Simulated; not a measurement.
The numbers below are computed, except where a source is named.
Species: Au4+. Configuration: [Kr] 4d10 4f14 5s2 5p5.75 5d7.25 (fractional occupations, a model configuration). Code: a radial shooting solver on a logarithmic mesh with Libxc functionals. Model: Dirac Kohn-Sham, PBE, spin-unpolarised, spherical densities, finite nucleus; open shells are shared between the two j in proportion to 2j + 1; Fermi nuclear charge, rms radius 5.4371 fm.

Radial electron density D(r) = 4 pi r^2 rho(r):

```
   r/bohr * D(r) (the largest magnitude, 146, reaches the edge; | marks zero)
0.0008514 |  *
0.0009912 |   *
 0.001154 |    *
 0.001333 |     *
 0.001551 |       *
 0.001806 |        *
 0.002086 |          *
 0.002428 |             *
 0.002827 |               *
 0.003265 |                  *
   0.0038 |                      *
 0.004389 |                         *
  0.00511 |                             *
 0.005948 |                                 *
  0.00687 |                                    *
 0.007997 |                                       *
  0.00931 |                                         *
  0.01075 |                                          *
  0.01252 |                                          *
  0.01457 |                                         *
  0.01683 |                                       *
  0.01959 |                                      *
  0.02281 |                                     *
  0.02634 |                                      *
  0.03067 |                                         *
   0.0357 |                                              *
  0.04123 |                                                   *
    0.048 |                                                      *
  0.05588 |                                                      *
  0.06453 |                                                   *
  0.07512 |                                              *
  0.08676 |                                           *
    0.101 |                                           *
   0.1176 |                                               *
   0.1358 |                                                  *
   0.1581 |                                                  *
    0.184 |                                           *
   0.2125 |                                  *
   0.2474 |                            *
    0.288 |                            *
   0.3327 |                               *
   0.3873 |                                 *
   0.4508 |                             *
   0.5207 |                      *
   0.6061 |               *
   0.7057 |          *
    0.815 |        *
   0.9487 |       *
    1.104 |     *
    1.276 |    *
    1.485 |  *
    1.715 | *
    1.996 |*
    2.324 *
    2.684 *
    3.125 *
    3.638 *
    4.201 *
    4.891 *
```

D(r) has 4 maxima, at r = 0.0114, 0.0520, 0.144, 0.375 bohr, and minima at 0.0224, 0.0925, 0.266 bohr, inside which lie 2.04, 11.02, 30.03 electrons.

Cost: the run behind this took 0.23 s of wall time on one thread (processor not recorded).
